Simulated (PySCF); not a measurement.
Intended: silylphosphine (H5PSi), singlet, geometry from GFN2-xTB, CCSD/6-31G (PySCF).

PySCF was given this input:
```python
from pyscf import gto, scf, cc

mol = gto.Mole()
mol.atom = '''
Si   -1.05846784    0.09179922    0.22155758
P     1.09953350   -0.07240592   -0.33991659
H    -1.47836332    1.45493704   -0.09998404
H    -1.30634760   -0.17269873    1.64099048
H     1.32050240   -1.26744102    0.31993206
H     1.57349692    0.67116259    0.72535376
'''
mol.basis = '6-31g'
mol.verbose = 4
mol.build()

mf = scf.RHF(mol)
mf.kernel()

mycc = cc.CCSD(mf)
mycc.kernel()
print('E(CCSD) = %.10f' % mycc.e_tot)
```

What the program printed (banner, timings and long lists left out):

```
Traceback (most recent call last):
  File "input.py", line 14, in <module>
  File "site-packages/pyscf/gto/mole.py", line 2604, in build
  File "site-packages/pyscf/gto/mole.py", line 2392, in nelec
RuntimeError: Electron number 33 and spin 0 are not consistent
Note mol.spin = 2S = Nalpha - Nbeta, not 2S+1
```

### Question
What went wrong, and how is it mended?

### Answer
The line of atom 3 (H) was lost. The program stops before any SCF cycle: `RuntimeError: Electron number 33 and spin 0 are not consistent`. Mend: put the missing hydrogen line back.
```diff
+    H    -1.78374110   -0.88506019   -0.58934952
```
The mended run converges to -632.59024 Eh.
